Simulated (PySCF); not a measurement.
PySCF input file for CH₈AlNO₂Si, SMILES C[N]([SiH3])[Al]([OH])[OH], CAM-B3LYP/def2-TZVP. Geometry optimised at PBE0-D3(BJ)/def2-SVP. The structure was generated by enumeration; whether it is a known compound was not checked. One conformer was computed; it need not be the lowest.

```python
import numpy as np
from pyscf import gto, scf, dft, lo
from pyscf.data import radii
from pyscf.prop.polarizability import rks as pol

mol = gto.M(
    atom='''
    Si    0.60578255   -2.01652526   -0.00000000
    N    -0.43259360   -0.62588765    0.00000000
    C    -1.87256613   -0.87899646    0.00000000
    Al    0.15903480    1.06099313    0.00000000
    O     1.79718062    1.50352922   -0.00000000
    O    -1.04177032    2.26138855   -0.00000000
    H     0.39706872   -2.88390463    1.20497555
    H     2.01937924   -1.52299229    0.00000001
    H     0.39706873   -2.88390464   -1.20497554
    H    -2.43673226    0.06595069   -0.00000000
    H    -2.19215155   -1.45165073   -0.89027952
    H    -2.19215155   -1.45165073    0.89027951
    H     2.54116937    0.90057145    0.00000001
    H    -0.86178923    3.20187400    0.00000000
    ''',
    basis='def2-TZVP',
    charge=0,
    spin=0,
    symmetry=True,
    max_memory=1600,
    verbose=4,
)
mf = dft.RKS(mol, xc='cam-b3lyp').density_fit(auxbasis='def2-universal-jkfit')
mf.grids.level = 3
mf.conv_tol = 1e-10
mf.max_cycle = 100
mf.kernel()
mf.analyze()

# [left out here: the lines that compute and print the populations, bond orders and multipoles]
```

Log of the run:

```
PySCF version 2.14.0

[INPUT] verbose = 4
[INPUT] num. atoms = 14
[INPUT] num. electrons = 64
[INPUT] charge = 0
[INPUT] spin (= nelec alpha-beta = 2S) = 0
[INPUT] symmetry True subgroup None
[INPUT] Mole.unit = angstrom
[INPUT] Symbol           X                Y                Z      unit          X                Y                Z       unit  Magmom
[INPUT]  1 Si     0.605782550000  -2.016525260000   0.000000000000 AA    1.144763110541  -3.810680464667   0.000000000000 Bohr   0.0
[INPUT]  2 N     -0.432593600000  -0.625887650000   0.000000000000 AA   -0.817483427240  -1.182756243248   0.000000000000 Bohr   0.0
[INPUT]  3 C     -1.872566130000  -0.878996460000   0.000000000000 AA   -3.538637135837  -1.661062573862   0.000000000000 Bohr   0.0
[INPUT]  4 Al     0.159034800000   1.060993130000   0.000000000000 AA    0.300532216275   2.004986435745   0.000000000000 Bohr   0.0
[INPUT]  5 O      1.797180620000   1.503529220000   0.000000000000 AA    3.396179168176   2.841258446081   0.000000000000 Bohr   0.0
[INPUT]  6 O     -1.041770320000   2.261388550000   0.000000000000 AA   -1.968660589501   4.273405020727   0.000000000000 Bohr   0.0
[INPUT]  7 H      0.397068720000  -2.883904630000   1.204975550000 AA    0.750351133432  -5.449789920065   2.277073776297 Bohr   0.0
[INPUT]  8 H      2.019379240000  -1.522992290000   0.000000010000 AA    3.816073705232  -2.878038317924   0.000000018897 Bohr   0.0
[INPUT]  9 H      0.397068730000  -2.883904640000  -1.204975540000 AA    0.750351152329  -5.449789938962  -2.277073757400 Bohr   0.0
[INPUT] 10 H     -2.436732260000   0.065950690000   0.000000000000 AA   -4.604756610292   0.124628741826   0.000000000000 Bohr   0.0
[INPUT] 11 H     -2.192151550000  -1.451650730000  -0.890279520000 AA   -4.142566053041  -2.743222308225  -1.682384467109 Bohr   0.0
[INPUT] 12 H     -2.192151550000  -1.451650730000   0.890279510000 AA   -4.142566053041  -2.743222308225   1.682384448212 Bohr   0.0
[...]
pop of  0 Si 2s           1.99963
pop of  0 Si 3s           1.03026
pop of  0 Si 4s           0.00293
pop of  0 Si 5s           0.00026
pop of  0 Si 2px          1.99983
pop of  0 Si 2py          1.99984
pop of  0 Si 2pz          1.99984
pop of  0 Si 3px          0.70706
pop of  0 Si 3py          0.68780
pop of  0 Si 3pz          0.84975
pop of  0 Si 4px          0.00797
pop of  0 Si 4py          0.00743
pop of  0 Si 4pz          0.00815
pop of  0 Si 5px          0.00115
pop of  0 Si 5py          0.00129
pop of  0 Si 5pz          0.00101
pop of  0 Si 6px          0.00011
pop of  0 Si 6py          0.00014
pop of  0 Si 6pz          0.00007
pop of  0 Si 3dxy         0.00763
pop of  0 Si 3dyz         0.01963
pop of  0 Si 3dz^2        0.00738
pop of  0 Si 3dxz         0.00491
pop of  0 Si 3dx2-y2      0.00571
pop of  0 Si 4dxy         0.00146
pop of  0 Si 4dyz         0.00276
pop of  0 Si 4dz^2        0.00117
pop of  0 Si 4dxz         0.00011
pop of  0 Si 4dx2-y2      0.00259
pop of  0 Si 4f-3         0.00036
pop of  0 Si 4f-2         0.00007
pop of  0 Si 4f-1         0.00125
pop of  0 Si 4f+0         0.00015
pop of  0 Si 4f+1         0.00008
pop of  0 Si 4f+2         0.00085
pop of  0 Si 4f+3         0.00037
pop of  1 N 1s            1.99992
pop of  1 N 2s            1.33214
pop of  1 N 3s            0.00118
pop of  1 N 4s            0.00161
pop of  1 N 5s            0.00016
pop of  1 N 2px           1.20765
pop of  1 N 2py           1.44773
pop of  1 N 2pz           1.66777
pop of  1 N 3px           0.00096
pop of  1 N 3py           0.00095
pop of  1 N 3pz           0.01717
pop of  1 N 4px           0.00047
pop of  1 N 4py           0.00217
pop of  1 N 4pz           0.00011
pop of  1 N 3dxy          0.00117
pop of  1 N 3dyz          0.00011
pop of  1 N 3dz^2         0.00216
pop of  1 N 3dxz          0.00058
pop of  1 N 3dx2-y2       0.00045
pop of  1 N 4dxy          0.00021
pop of  1 N 4dyz          0.00011
pop of  1 N 4dz^2         0.00033
pop of  1 N 4dxz          0.00033
pop of  1 N 4dx2-y2       0.00025
pop of  1 N 4f-3          0.00013
pop of  1 N 4f-2          0.00002
pop of  1 N 4f-1          0.00039
pop of  1 N 4f+0          0.00040
pop of  1 N 4f+1          0.00029
pop of  1 N 4f+2          0.00002
pop of  1 N 4f+3          0.00039
pop of  2 C 1s            1.99989
pop of  2 C 2s            1.01265
pop of  2 C 3s            0.00177
pop of  2 C 4s            0.00065
pop of  2 C 5s            0.00004
pop of  2 C 2px           0.90500
pop of  2 C 2py           1.14072
pop of  2 C 2pz           1.13284
pop of  2 C 3px           0.00340
pop of  2 C 3py           0.00179
pop of  2 C 3pz           0.00243
pop of  2 C 4px           0.00055
pop of  2 C 4py           0.00063
pop of  2 C 4pz           0.00023
pop of  2 C 3dxy          0.00141
pop of  2 C 3dyz          0.00137
pop of  2 C 3dz^2         0.00148
pop of  2 C 3dxz          0.00253
pop of  2 C 3dx2-y2       0.00160
pop of  2 C 4dxy          0.00030
pop of  2 C 4dyz          0.00015
pop of  2 C 4dz^2         0.00015
pop of  2 C 4dxz          0.00006
pop of  2 C 4dx2-y2       0.00012
pop of  2 C 4f-3          0.00002
pop of  2 C 4f-2          0.00005
pop of  2 C 4f-1          0.00098
pop of  2 C 4f+0          0.00001
pop of  2 C 4f+1          0.00027
pop of  2 C 4f+2          0.00002
pop of  2 C 4f+3          0.00055
pop of  3 Al 1s           1.99996
pop of  3 Al 2s           1.99925
pop of  3 Al 3s           0.56450
pop of  3 Al 4s           0.00394
pop of  3 Al 5s           0.00026
pop of  3 Al 2px          1.99981
pop of  3 Al 2py          1.99981
pop of  3 Al 2pz          1.99974
pop of  3 Al 3px          0.36634
pop of  3 Al 3py          0.42861
pop of  3 Al 3pz          0.37010
pop of  3 Al 4px          0.00765
pop of  3 Al 4py          0.00667
pop of  3 Al 4pz          0.00176
pop of  3 Al 5px          0.00032
pop of  3 Al 5py          0.00020
pop of  3 Al 5pz          0.00020
pop of  3 Al 6px          0.00081
pop of  3 Al 6py          0.00065
pop of  3 Al 6pz          0.00011
pop of  3 Al 3dxy         0.00780
pop of  3 Al 3dyz         0.02310
pop of  3 Al 3dz^2        0.00302
pop of  3 Al 3dxz         0.01641
pop of  3 Al 3dx2-y2      0.00928
pop of  3 Al 4dxy         0.00317
pop of  3 Al 4dyz         0.00069
pop of  3 Al 4dz^2        0.00022
pop of  3 Al 4dxz         0.00034
pop of  3 Al 4dx2-y2      0.00232
pop of  3 Al 4f-3         0.00097
pop of  3 Al 4f-2         0.00021
pop of  3 Al 4f-1         0.00072
pop of  3 Al 4f+0         0.00157
pop of  3 Al 4f+1         0.00029
pop of  3 Al 4f+2         0.00063
pop of  3 Al 4f+3         0.00082
pop of  4 O 1s            1.99995
pop of  4 O 2s            1.61130
pop of  4 O 3s            0.00220
pop of  4 O 4s            0.00068
pop of  4 O 5s            0.00008
pop of  4 O 2px           1.53902
pop of  4 O 2py           1.74455
pop of  4 O 2pz           1.86330
pop of  4 O 3px           0.00390
pop of  4 O 3py           0.00427
pop of  4 O 3pz           0.00706
pop of  4 O 4px           0.00087
pop of  4 O 4py           0.00033
pop of  4 O 4pz           0.00014
pop of  4 O 3dxy          0.00363
pop of  4 O 3dyz          0.00140
pop of  4 O 3dz^2         0.00197
pop of  4 O 3dxz          0.00033
pop of  4 O 3dx2-y2       0.00171
pop of  4 O 4dxy          0.00022
pop of  4 O 4dyz          0.00012
pop of  4 O 4dz^2         0.00022
pop of  4 O 4dxz          0.00014
pop of  4 O 4dx2-y2       0.00029
pop of  4 O 4f-3          0.00037
pop of  4 O 4f-2          0.00001
pop of  4 O 4f-1          0.00012
pop of  4 O 4f+0          0.00012
pop of  4 O 4f+1          0.00023
pop of  4 O 4f+2          0.00006
pop of  4 O 4f+3          0.00018
pop of  5 O 1s            1.99995
pop of  5 O 2s            1.61262
pop of  5 O 3s            0.00189
pop of  5 O 4s            0.00069
pop of  5 O 5s            0.00007
pop of  5 O 2px           1.83483
pop of  5 O 2py           1.44572
pop of  5 O 2pz           1.86406
pop of  5 O 3px           0.00515
pop of  5 O 3py           0.00260
pop of  5 O 3pz           0.00701
pop of  5 O 4px           0.00070
pop of  5 O 4py           0.00040
pop of  5 O 4pz           0.00015
pop of  5 O 3dxy          0.00295
pop of  5 O 3dyz          0.00004
pop of  5 O 3dz^2         0.00200
pop of  5 O 3dxz          0.00174
pop of  5 O 3dx2-y2       0.00230
pop of  5 O 4dxy          0.00035
pop of  5 O 4dyz          0.00004
pop of  5 O 4dz^2         0.00023
pop of  5 O 4dxz          0.00023
pop of  5 O 4dx2-y2       0.00013
pop of  5 O 4f-3          0.00034
pop of  5 O 4f-2          0.00002
pop of  5 O 4f-1          0.00028
pop of  5 O 4f+0          0.00013
pop of  5 O 4f+1          0.00007
pop of  5 O 4f+2          0.00005
pop of  5 O 4f+3          0.00020
pop of  6 H 1s            1.11581
pop of  6 H 2s            0.00253
pop of  6 H 3s            0.00130
pop of  6 H 2px           0.00024
pop of  6 H 2py           0.00141
pop of  6 H 2pz           0.00295
pop of  7 H 1s            1.11553
pop of  7 H 2s            0.00185
pop of  7 H 3s            0.00066
pop of  7 H 2px           0.00351
pop of  7 H 2py           0.00042
pop of  7 H 2pz           0.00003
pop of  8 H 1s            1.11581
pop of  8 H 2s            0.00253
pop of  8 H 3s            0.00130
pop of  8 H 2px           0.00024
pop of  8 H 2py           0.00141
pop of  8 H 2pz           0.00295
pop of  9 H 1s            0.86832
pop of  9 H 2s            0.00382
pop of  9 H 3s            0.00244
pop of  9 H 2px           0.00033
pop of  9 H 2py           0.00058
pop of  9 H 2pz           0.00008
pop of  10 H 1s           0.89283
pop of  10 H 2s           0.00342
pop of  10 H 3s           0.00238
pop of  10 H 2px          0.00017
pop of  10 H 2py          0.00026
pop of  10 H 2pz          0.00060
pop of  11 H 1s           0.89283
pop of  11 H 2s           0.00342
pop of  11 H 3s           0.00238
pop of  11 H 2px          0.00017
pop of  11 H 2py          0.00026
pop of  11 H 2pz          0.00060
pop of  12 H 1s           0.63207
pop of  12 H 2s           0.00543
pop of  12 H 3s           0.00581
pop of  12 H 2px          0.00083
pop of  12 H 2py          0.00134
pop of  12 H 2pz          0.00149
pop of  13 H 1s           0.63298
pop of  13 H 2s           0.00543
pop of  13 H 3s           0.00580
pop of  13 H 2px          0.00147
pop of  13 H 2py          0.00063
pop of  13 H 2pz          0.00150
 [note: PySCF takes these on meta-Lowdin orbitals]
 ** Mulliken atomic charges  **
charge of    0Si =      0.63900
charge of    1N =     -0.68733
charge of    2C =     -0.21365
charge of    3Al =      1.17776
charge of    4O =     -0.78877
charge of    5O =     -0.78689
charge of    6H =     -0.12424
charge of    7H =     -0.12199
charge of    8H =     -0.12424
charge of    9H =      0.12443
charge of   10H =      0.10034
charge of   11H =      0.10034
charge of   12H =      0.35303
charge of   13H =      0.35220
Dipole moment(X, Y, Z, Debye):  0.25176, -0.02360, -0.00000
Mulliken charges [ 0.2769 -0.2523 -0.3217  0.5918 -0.5496 -0.5617 -0.0597 -0.0902 -0.0597
  0.1509  0.1224  0.1224  0.3134  0.3171] spin [0. 0. 0. 0. 0. 0. 0. 0. 0. 0. 0. 0. 0. 0.]
lowdin charges [ 0.2133 -0.0819 -0.3261 -0.1472 -0.1207 -0.1183 -0.0485 -0.0383 -0.0485
  0.1311  0.1118  0.1118  0.1787  0.1829] spin [0. 0. 0. 0. 0. 0. 0. 0. 0. 0. 0. 0. 0. 0.]
meta_lowdin charges [ 0.639  -0.6873 -0.2137  1.1778 -0.7888 -0.7869 -0.1242 -0.122  -0.1242
  0.1244  0.1003  0.1003  0.353   0.3522] spin [0. 0. 0. 0. 0. 0. 0. 0. 0. 0. 0. 0. 0. 0.]
IAO charges [ 0.7958 -0.8368 -0.2823  1.3188 -0.8375 -0.8354 -0.1565 -0.1519 -0.1565
  0.1516  0.1265  0.1265  0.3695  0.3682] spin [0. 0. 0. 0. 0. 0. 0. 0. 0. 0. 0. 0. 0. 0.]
bond order Si1-N2: Mayer 1.120, Wiberg (Lowdin) 1.337
bond order Si1-C3: Mayer 0.032, Wiberg (Lowdin) 0.201
bond order N2-C3: Mayer 0.935, Wiberg (Lowdin) 1.323
bond order Si1-Al4: Mayer 0.067, Wiberg (Lowdin) 0.242
bond order N2-Al4: Mayer 1.135, Wiberg (Lowdin) 1.246
bond order C3-Al4: Mayer 0.022, Wiberg (Lowdin) 0.210
bond order Al4-O5: Mayer 1.205, Wiberg (Lowdin) 1.680
bond order Al4-O6: Mayer 1.190, Wiberg (Lowdin) 1.671
bond order Si1-H7: Mayer 0.948, Wiberg (Lowdin) 0.956
bond order Si1-H8: Mayer 0.948, Wiberg (Lowdin) 0.924
bond order Si1-H9: Mayer 0.948, Wiberg (Lowdin) 0.956
bond order C3-H10: Mayer 0.968, Wiberg (Lowdin) 0.896
bond order C3-H11: Mayer 0.970, Wiberg (Lowdin) 0.922
bond order C3-H12: Mayer 0.970, Wiberg (Lowdin) 0.922
bond order Al4-H13: Mayer 0.026, Wiberg (Lowdin) 0.111
bond order O5-H13: Mayer 0.885, Wiberg (Lowdin) 1.021
bond order Al4-H14: Mayer 0.024, Wiberg (Lowdin) 0.112
bond order O6-H14: Mayer 0.888, Wiberg (Lowdin) 1.021
dipole / D [ 0.2518 -0.0236 -0.    ] traceless quadrupole (Buckingham) / D A [[-0.0289 -1.0532  0.    ]
 [-1.0532 -0.1996  0.    ]
 [ 0.      0.      0.2284]]
ESP charges [ 0.1721 -0.375  -0.3507  1.1608 -0.8789 -0.8513 -0.0427 -0.0826 -0.0427
  0.1385  0.1325  0.1325  0.4412  0.4463]
Isotropic polarizability 72.7214724451
Polarizability anisotropy 17.7176804854
```

The run converged.
